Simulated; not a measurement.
Reactions of `[CH3][Al]([SiH3])[CH2]O`.

Isolated molecules relaxed with PBE0-D4/def2-TZVP; ΔE leaves out vibrations. CCSD(T)/CBS adds triple-zeta CCSD(T) − MP2 to the extrapolated MP2 energy (def2 sets, frozen cores). This one scheme is used for every species. Each species was taken in one conformer, which may not be the lowest.

Question: Order these by ΔE at CCSD(T)/CBS, lowest first. (An estimate is asked.)
A. `[CH3][Al]([SiH3])[CH2]O` + CH₃NH₂ → `C[NH][Al]([CH3])[SiH3]` + CH₃OH
B. `[CH3][Al]([SiH3])[CH2]O` → `[CH3][AlH][O]C[SiH3]`
C. `[CH3][Al]([SiH3])[CH2]O` + `CC(C)(C)O` → `[CH3][Al]([OH])[SiH3]` + `CC(C)(C)CO`
D. `[CH3][Al]([SiH3])[CH2]O` + CH₄ → `[CH3][Al]([CH3])[CH2]O` + SiH₄
E. `[CH3][Al]([SiH3])[CH2]O` → `CO[CH2][AlH][SiH3]`
F. `[CH3][Al]([SiH3])[CH2]O` → `[CH3][AlH][O][SiH2]C`
G. `[CH3][Al]([SiH3])[CH2]O` + `ClC[SiH2]Cl` → `[CH3][Al]([SiH3])[Cl]` + `OC[SiH2]CCl`
H. `[CH3][Al]([SiH3])[CH2]O` → `C[SiH2][Al]([CH3])[OH]`

Answer: F (-370.0 kJ/mol), H (-254.8 kJ/mol), C (-206.1 kJ/mol), B (-135.9 kJ/mol), A (-119.9 kJ/mol), G (-79.3 kJ/mol), D (+17.4 kJ/mol), E (+89.1 kJ/mol).

Largest T1 diagnostic: 0.013, for `[CH3][Al]([OH])[SiH3]`.

Wall-clock times of runs on species here: PBE0-D4/def2-TZVP vibrational analysis (10 runs), 1.7 s to 4.7 min each. They ran on 2 to 4 threads of Intel Xeon Platinum 8259CL or Intel Xeon Platinum 8488C (where recorded). Some shared hosts; development build.
